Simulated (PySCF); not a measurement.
CH₄BrClO₂Si. Atoms are numbered in the order given.

```xyz
10

C     -2.3699    -0.0847    -1.4087
O     -1.2890     0.7569    -1.0442
Si     0.1804     0.2687    -0.5335
O      0.9095    -0.5852    -1.7355
Cl     1.2436     1.9504    -0.0368
Br    -0.0041    -1.0239     1.2812
H     -2.1050    -0.7247    -2.2670
H     -2.6751    -0.7283    -0.5658
H     -3.2186     0.5548    -1.6904
H      1.7310    -1.0494    -1.5337
```
Charge 0, spin multiplicity 1.

Coordinates come from a B3LYP-D3(BJ)/def2-SVP optimisation. One conformer was computed; it need not be the lowest.

All values below come from M06-2X/def2-TZVP (PySCF).

ESP charges are fitted to the potential on shells at 1.4 to 2.0 van der Waals radii. Atomic charges (e):

| atom | Löwdin | ESP fit | meta-Löwdin | Mulliken | IAO |
|---|---|---|---|---|---|
| C1 | -0.35 | -0.29 | -0.10 | -0.26 | -0.19 |
| O2 | 0.08 | -0.12 | -0.62 | -0.34 | … |
| Si3 | -0.62 | 0.19 | 1.33 | 0.73 | 1.42 |
| O4 | -0.10 | -0.47 | -0.75 | -0.52 | … |
| Cl5 | 0.27 | -0.07 | -0.28 | -0.18 | … |
| Br6 | 0.19 | -0.09 | -0.28 | -0.22 | -0.28 |
| H7 | 0.11 | 0.16 | 0.11 | 0.15 | … |
| H8 | 0.11 | 0.13 | 0.11 | 0.15 | … |
| H9 | 0.12 | 0.14 | 0.13 | 0.15 | … |
| H10 | 0.19 | 0.41 | 0.37 | 0.35 | 0.39 |

Question: Fill in the missing entries. (Estimate from the structure and the level; the computed values follow.)

Answer: 
- O2, IAO: -0.66
- O4, IAO: -0.81
- Cl5, IAO: -0.31
- H7, IAO: 0.14
- H8, IAO: 0.14
- H9, IAO: 0.16

Question: Give the Mayer and Wiberg (Löwdin basis) orders of the bonds. (An estimate is asked for; the answer gives what the named calculation found.)

Answer: 
| bond | Mayer | Wiberg |
|---|---|---|
| C1–O2 | 0.89 | 1.48 |
| O2–Si3 | 1.25 | 1.60 |
| Si3–O4 | 1.23 | 1.69 |
| Si3–Cl5 | 1.23 | 1.82 |
| Si3–Br6 | 1.12 | 1.70 |
| C1–H7 | 0.97 | 0.94 |
| C1–H8 | 0.97 | 0.94 |
| C1–H9 | 0.97 | 0.94 |
| O4–H10 | 0.86 | 1.01 |
